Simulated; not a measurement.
Gas-phase electronic energies from the program, PBE0-D4/def2-TZVP geometries. CCSD(T)/CBS adds triple-zeta CCSD(T) − MP2 to the extrapolated MP2 energy (def2 sets, frozen cores). Functionals use def2-TZVPP. For Ga outer-core shells are correlated without core-valence functions, which leaves a few kJ/mol of doubt a bond. Scalar relativity is left out up to krypton. Each species was taken in one conformer, which may not be the lowest.

`C[C@H](F)[C@H](F)C(F)F` + `[NH2][GaH][OH]` → `CC(F)[O][GaH][NH2]` + `FCC(F)F`  (substitution at a C–C bond)

`C[C@H](F)[C@H](F)C(F)F`:

Cartesian coordinates in Å:
```
C -0.623 -0.455 1.553
C -0.910 -0.354 0.076
F -0.731 -1.598 -0.515
C -0.078 0.664 -0.680
F -0.685 0.921 -1.891
C 1.339 0.218 -0.999
F 1.973 1.206 -1.667
F 2.020 0.005 0.155
H -1.292 -1.193 1.998
H 0.407 -0.755 1.740
H -0.802 0.506 2.039
H -1.956 -0.076 -0.091
H -0.031 1.602 -0.115
H 1.368 -0.691 -1.603
```

`[NH2][GaH][OH]`:

Cartesian coordinates in Å:
```
N -0.419 1.110 -0.246
Ga -0.144 -0.681 -0.305
O 1.014 -1.383 0.864
H 0.031 1.740 0.395
H -1.051 1.591 -0.862
H -0.850 -1.631 -1.300
H 1.419 -0.746 1.455
```

`CC(F)[O][GaH][NH2]`:

Z-matrix (Å, degrees):
```
C
C 1 1.508
H 1 1.093 2 109.9
H 1 1.091 2 109.4 3 -119.6
H 1 1.091 2 110.7 3 120.2
F 2 1.407 1 107.4 3 -61.2
O 2 1.360 1 114.2 3 59.9
H 2 1.097 1 111.7 3 -176.1
Ga 7 1.808 2 121.6 1 -79.7
N 9 1.802 7 109.1 2 -164.9
H 9 1.546 7 124.6 2 18.4
H 10 1.004 9 124.4 7 179.4
H 10 1.005 9 122.6 7 5.7
```

`FCC(F)F`:

```xyz
8

F    -1.645   -0.629   -0.233
C    -0.374   -0.281   -0.615
C     0.388    0.218    0.587
F    -0.118    1.398    1.009
F     1.676    0.425    0.218
H    -0.425    0.510   -1.369
H     0.130   -1.160   -1.026
H     0.367   -0.482    1.428
```

| species | BHLYP energy (Eh) |
| --- | --- |
| `C[C@H](F)[C@H](F)C(F)F` | -555.40251 |
| `[NH2][GaH][OH]` | -2057.24625 |
| `CC(F)[O][GaH][NH2]` | -2235.10259 |
| `FCC(F)F` | -377.54664 |

**Question.** Work out ΔE.

**Answer.** ΔE = (-2235.10259) + (-377.54664) − (-555.40251) − (-2057.24625) = -0.00047 Eh = -1.2 kJ/mol. CCSD(T)/CBS gives +9.5 kJ/mol.

Largest T1 diagnostic among the species: 0.014.

At CCSD(T), def2-SVP lies −13.5 kJ/mol from the extrapolated value and def2-TZVPP −3.6 kJ/mol. Leaving LDA and LC-ωPBE aside and taking each functional with its dispersion term where it has one, the values, not all of them listed here, spread over 8.8 kJ/mol, from BLYP-D4 to ωB97M-V. LDA lies +6.1 kJ/mol from PBE without D4.

Wall times of runs on species here (7 to 14 atoms): CCSD(T)/def2-SVP single point (4 runs), 2.3 to 18 s each on 2 threads, plus one NVIDIA H100 GPU for 2 of the runs; wB97M-V/def2-TZVPP single point (4 runs), 4.8 to 14 s each on 2 threads, plus one NVIDIA H100 GPU for 2 of the runs; LC-wPBE/def2-TZVPP single point (2 runs), 5.5 to 10 s each on one NVIDIA H100 GPU, with 2 threads; PBE0-D4/def2-TZVP vibrational analysis (4 runs), 56 s to 3.4 min each on 2 threads, plus one NVIDIA H100 GPU for 2 of the runs. The processor was AMD EPYC 7R13 (where recorded). Some hosts and some GPUs were shared with other jobs. The program was a development build.
